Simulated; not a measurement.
Results of a calculation; reference values are marked as such.
Species: Ca IV. Configuration: [Ne] 3s2 3p4.75 4f0.25 (fractional occupations, a model configuration). Level of theory: scalar-relativistic Kohn-Sham, PBE, spin-polarised, spherical densities, point nucleus; open shells are filled with parallel spins first (a radial shooting solver on a logarithmic mesh with Libxc functionals).

Normalised radial functions P(r) = r R(r), r in bohr:

```
   r/bohr * 3s up, o 3p up (the largest magnitude, 1.06, reaches the edge; | marks zero, & curves that meet)
  0.01143                             o   *
  0.01513                             o    *
  0.02002                             |o    *
  0.02628                             |o     *
  0.03477                             | o     *
    0.046                             |  o    *
  0.06038                             |    o*
  0.07989                             |   *  o
   0.1057                            *|        o
   0.1387                       *     |          o
   0.1836                  *          |            o
    0.241               *             |           o
   0.3188                 *           |       o
   0.4218                          *  o
   0.5537                  o          |         *
   0.7326         o                   |                     *
   0.9694    o                        |                          *
    1.272      o                      |                      *
    1.684             o               |             *
    2.228                     o       |     *
    2.924                          o  | *
    3.869                            o*
    5.078                             &
    6.719                             &
     8.89                             &
    11.67                             &
    15.44                             &
```

3s up: eigenvalue -83.052 eV, 2 radial nodes at r = 0.101, 0.449 bohr, <r> = 1.12 bohr, 90 % of the charge inside 1.66 bohr. 3p up: eigenvalue -63.225 eV, 1 radial node at r = 0.418 bohr, <r> = 1.19 bohr, 90 % of the charge inside 1.81 bohr.

The calculation behind this took 0.2 s on one thread (processor not recorded).
